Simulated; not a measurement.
The gradient vanishes at this geometry of CH3AlCl, reached from a start meant as Al(Me)Cl.

```xyz
6

Al    -0.8285    -0.8709     0.0000
C      0.8272     0.1404     0.0000
H      1.7242     0.7374     0.0000
H      1.0288    -0.9316     0.0000
H     -0.0697     0.7690     0.0000
Cl    -2.6821     0.1557     0.0000
```
Charge 0, spin multiplicity 2.

Minimum or saddle, according to PBE0/def2-TZVP, unrestricted?

Saddle of order 2, 1302i, 52i cm⁻¹. Harmonic wavenumbers (cm⁻¹): 1302i, 52i, 191, 316, 478, 652, 702, 1432, 1604, 2995, 3220, 3284. The lowest imaginary mode moves mainly H4, H5. Stepping along it and relaxing lowers the energy by 2.46 eV: it rearranges (lost Al1–H5), SMILES [CH3][Al][Cl], and the point group is then Cs (minimum). At the final point <S²> = 0.75.  The drop is large because the start was a flat drawing: mirror symmetry held all six atoms in one plane, with a planar four-coordinate carbon, which becomes tetrahedral on the way down.
